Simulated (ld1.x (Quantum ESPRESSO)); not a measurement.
**Varying the TM potential for Po (Z = 84)**

Base potential:

polonium (Po), norm-conserving Troullier–Martins (Kleinman–Bylander form), made with ld1.x (Quantum ESPRESSO) 7.5 (revPBE, scalar-relativistic). Core [Xe] 4f14 5d10, reference 6s2 6p3 (charge +1). Waves: 6p (bound): rc 2.45 bohr; 6s (bound): rc 1.55 bohr. Local part: the s channel. Core correction: none.

All-electron outer shells of the reference configuration (revPBE, scalar-relativistic, ld1.x):

| shell | level (eV) | outermost node (bohr) | outermost maximum (bohr) |
| --- | --- | --- | --- |
| 6s | -24.91 | 0.96 | 1.77 |
| 6p | -12.90 | 1.10 | 2.24 |

Cutoffs, loose and tight: the cutoffs (Ry, on a coarse ladder) from which the occupation-weighted sum of valence levels, in a spherical-Bessel basis at the reference potential, stays within 10 and 1 mRy of its value at 400 Ry. They do not see the model core or the augmentation charge, which bear on the density cutoff. Test errors are all-electron minus pseudo excitation energies from the reference, over the configurations 6s2 6p4; 6s2 6p2; 6s2 6p1; 6s0 6p6; 6s1 6p4; 6s2 6p0; 6s2 6p4.3. A dash means not determined; rows that change the core or the reference have their own tests.

A true bound ghost makes a file unfit for plane-wave use even where its test errors are small: the radial tests pick states by their node count and pass the ghost by.

```tsv
change	outcome	cutoff, loose	cutoff, tight	bound ghosts	largest test error (meV)
base	generated	50 Ry	100 Ry	d	+77
all radii scaled by about 1.27 (s 1.98, p 3.12 bohr)	generated	30 Ry	50 Ry	d	-199
functional PBEsol	generated	50 Ry	100 Ry	d	+41
fully relativistic	generated	50 Ry	100 Ry	d	+75
reference 6s2 6p3.5	generated	50 Ry	100 Ry	d	-85
core [Xe] 4f14, valence charge 16; reference 5d10 6s2 6p3; waves now 6s (bound): rc 1.45 bohr; 6p (bound): rc 2.10 bohr; 5d (bound): rc 1.25 bohr; local potential the d channel; core correction a·sin(br)/r model core, default radius (core density twice the valence density)	generated	100 Ry	180 Ry	s, p	-68
core correction a·sin(br)/r model core inside 1.10 bohr	generated	50 Ry	100 Ry	d	-346
```

Task: What comes out with this change to the base: wave 6p (bound): rc 2.45 bohr becomes 6p (bound): rc 1.70 bohr?

Result: outcome: generated; cutoff, loose: 60 Ry; cutoff, tight: 140 Ry; bound ghosts: p, d; largest test error (meV): +254.

Run times: 8 timed runs behind this took 1.9 to 4.5 s of wall time each (median 2.2 s), on one thread (processor not recorded).
